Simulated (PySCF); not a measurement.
## Run times: seaborgium in dyall-v2z

Measured wall times of calculations with PySCF 2.14 in dyall-v2z, with two-component X2C-1e, run from one Python driver. Hardware: 8 threads of Intel(R) Xeon(R) Platinum 8488C on a shared host, 24 GiB allowed. The two-electron integrals over 259 functions were computed once and kept in memory (18 CPU seconds with the set-up); the times below exclude them.

Launch command (the driver calls PySCF for each step listed in the task file):

```bash
OMP_NUM_THREADS=8 python sorun2.py TASK.json OUT
```

| species | step | iterations | wall time (s) |
| --- | --- | --- | --- |
| Sg(3+) [Rn] 5f14 6d3 | GHF, spin-free | 14 | 53 |
| Sg(3+) [Rn] 5f14 6d3 | GMP2 (11 electrons), spin-free |  | 41 |
| Sg(3+) [Rn] 5f14 6d3 | GHF, screened spin-orbit | 22 | 260 |
| Sg(3+) [Rn] 5f14 6d3 | GMP2 (11 electrons), screened spin-orbit |  | 1.3 |
| Sg(4+) [Rn] 5f14 6d2 | GHF, spin-free | 7 | 34 |
| Sg(4+) [Rn] 5f14 6d2 | GMP2 (10 electrons), spin-free |  | 1 |
| Sg(4+) [Rn] 5f14 6d2 | GHF, screened spin-orbit | 14 | 87 |
| Sg(4+) [Rn] 5f14 6d2 | GMP2 (10 electrons), screened spin-orbit |  | 1 |

Peak memory of the process: 9.4 GiB. Times on a shared host vary from run to run.
